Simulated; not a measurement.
All-electron atom: Cn20+ in [Hg] 5f(5/2: 5, 7/2: 5) 6p(1/2: 2, 3/2: 0) (not the ground configuration). Calculated with a radial shooting solver on a logarithmic mesh with Libxc functionals: Dirac Kohn-Sham, BLYP, spin-unpolarised, spherical densities, finite nucleus; Fermi nuclear charge, rms radius 6.07 fm (estimated from 0.836 A^(1/3) + 0.57 fm).

Spin-orbit splittings of the eigenvalues, e(l+1/2) - e(l-1/2), with zeta = 2 splitting/(2l+1) and mean radii in bohr:

shell	occ.	splitting (eV)	zeta (eV)	<r> j=l-1/2	<r> j=l+1/2
2p	6	10840	7229	0.03121	0.04461
3p	6	2621	1747	0.09860	0.1224
3d	10	448.0	179.2	0.1043	0.1108
4p	6	747.7	498.5	0.2243	0.2678
4d	10	121.0	48.40	0.2590	0.2705
4f	14	35.67	10.19	0.2495	0.2549
5p	6	219.0	146.0	0.4571	0.5381
5d	10	32.15	12.86	0.5634	0.5858
5f	10	7.604	2.173	0.6435	0.6546
6p	2	65.10	43.40	0.8859	1.019

The calculation behind this took 0.25 s on one thread (processor not recorded).
